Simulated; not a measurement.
`BNCC=C` + `F[SiH2]C(F)[SiH3]` → `BC(F)[SiH2]F` + `C=CCN[SiH3]`  (redistribution)

Isolated molecules relaxed with PBE0-D4/def2-TZVP; ΔE leaves out vibrations. CCSD(T)/CBS adds triple-zeta CCSD(T) − MP2 to the extrapolated MP2 energy (def2 sets, frozen cores). Functionals use def2-TZVPP. Each species was taken in one conformer, which may not be the lowest.

`BNCC=C`:

Cartesian coordinates in Å:
```
B -2.364 0.343 0.228
N -1.009 0.526 0.440
C 0.027 -0.487 0.390
C 1.038 -0.205 -0.676
C 2.334 -0.051 -0.451
H -3.091 1.292 0.290
H -2.768 -0.760 -0.011
H -0.651 1.451 0.626
H -0.469 -1.443 0.195
H 0.532 -0.571 1.359
H 0.644 -0.115 -1.686
H 2.746 -0.129 0.551
H 3.033 0.150 -1.255
```

`F[SiH2]C(F)[SiH3]`:

Cartesian coordinates in Å:
```
F 0.349 -2.069 -1.162
Si -0.622 -0.799 -1.260
C -0.615 0.057 0.419
F -1.546 1.113 0.320
Si 1.054 0.749 0.993
H -1.985 -1.270 -1.598
H -0.101 0.110 -2.308
H -0.986 -0.641 1.181
H 1.580 1.689 -0.029
H 0.883 1.457 2.287
H 1.988 -0.395 1.156
```

`BC(F)[SiH2]F`:

```xyz
10

B     0.449   -1.377    0.516
C     0.806   -0.039   -0.124
F     1.346   -0.081   -1.412
Si   -0.829    0.948   -0.271
F    -1.218    1.483    1.183
H     0.050   -1.352    1.644
H     0.477   -2.395   -0.104
H     1.439    0.600    0.507
H    -0.579    2.100   -1.165
H    -1.943    0.113   -0.775
```

`C=CCN[SiH3]`:

Cartesian coordinates in Å:
```
C 0.577 2.051 -1.476
C 0.683 0.912 -0.806
C -0.414 -0.098 -0.685
N -0.796 -0.363 0.690
Si -0.185 -1.672 1.617
H -0.336 2.311 -2.003
H 1.394 2.762 -1.529
H 1.605 0.677 -0.277
H -0.090 -1.047 -1.131
H -1.281 0.234 -1.267
H -1.103 0.465 1.178
H -0.417 -2.934 0.864
H 1.279 -1.617 1.916
H -0.917 -1.681 2.909
```

```tsv
level	ΔE (eV)
PBE0-D4	0.85
HF/def2-TZVPP	0.74
CCSD/def2-TZVPP	0.84
CCSD(T)/def2-TZVPP	0.86
```

Problem. What does CCSD(T)/CBS give? (An estimate is asked.)

Solution. The program gave: +0.85 eV. The listed levels differ from it by 0.00, -0.11, -0.01, 0.01 eV.

Largest T1 diagnostic among the species: 0.013.

In def2-TZVPP, CCSD(T) changes the Hartree–Fock value by +0.12 eV (the triples alone add +0.02 eV) and MP2 changes it by +0.10 eV. From PBE to PBE0 (25 % exact exchange), in def2-TZVPP and without D4, ΔE moves by −0.03 eV.

CCSD(T)/CBS has its own doubt, a few kJ/mol and more with outer-core shells, so smaller differences from it don't rank the levels.

Wall times of runs on species here (10 to 14 atoms): PBE0-D4/def2-TZVPP single point (4 runs), 2.3 to 4.2 s each; PBE0-D4/def2-TZVP relaxation (4 runs), 20 to 67 s each; PBE0-D4/def2-TZVP vibrational analysis (3 runs), 58 s to 4.2 min each; CCSD(T)/def2-TZVPP single point (4 runs), 1.9 to 5.4 min each. They ran on 4 threads of Arm Neoverse V1 or Arm Neoverse V2 (where recorded). Some hosts were shared, and the program was a development build.
